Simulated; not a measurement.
Values are calculated unless marked as measured or tabulated.
All-electron atom: Cn I in [Rn] 5f14 6d10 7s2 (a chosen configuration; the ground configuration is not known).

Level of theory: non-relativistic Kohn-Sham, MS2 meta-GGA, spin-polarised, spherical densities, point nucleus; meta-GGA in the generalised Kohn-Sham scheme; relativity is left out, which matters for an element this heavy (a radial shooting solver on a logarithmic mesh with Libxc functionals).

Energy parts (eV):
part                       energy
total                 -1114061.22
kinetic                1113877.15
electron-nucleus      -2640757.83
Hartree                 429106.05
exchange-correlation    -16286.58

Orbitals (lengths in bohr, moments of r in powers of bohr):
| orbital | occ. | eigenvalue (eV) | <r> |
|---|---|---|---|
| 1s | 2 | -151206.0 | 0.01348 |
| 2s | 2 | -27302.07 | 0.05602 |
| 2p | 6 | -26576.46 | 0.04715 |
| 3s | 2 | -7355.996 | 0.1374 |
| 3p | 6 | -6986.283 | 0.1297 |
| 3d | 10 | -6300.052 | 0.1116 |
| 4s | 2 | -2076.357 | 0.2833 |
| 4p | 6 | -1893.909 | 0.2803 |
| 4d | 10 | -1552.541 | 0.2714 |
| 4f | 14 | -1071.934 | 0.2499 |
| 5s | 2 | -507.2125 | 0.5536 |
| 5p | 6 | -427.0350 | 0.5665 |
| 5d | 10 | -281.7508 | 0.5972 |
| 5f | 14 | -96.0595 | 0.6797 |
| 6s | 2 | -79.2019 | 1.168 |
| 6p | 6 | -53.0474 | 1.267 |
| 6d | 10 | -12.5131 | 1.660 |
| 7s | 2 | -4.8063 | 3.411 |
| 7p | 0 | -1.3252 | 4.741 |

The highest occupied level is 7s at -4.806 eV. The density falls to 0.001 e/bohr^3 at r = 4.76 bohr. Summed over all electrons, <r^2> = 89.53 bohr^2, which gives a Langevin (diamagnetic) susceptibility term of -70.9 x 10^-6 cm^3/mol. Virial ratio -V/T = 2.00017. The electron density at the nucleus is 1.021e+06 e/bohr^3.

The calculation behind this took 0.38 s on one thread of Arm Neoverse N1. The host was shared with other jobs, which can slow a run.
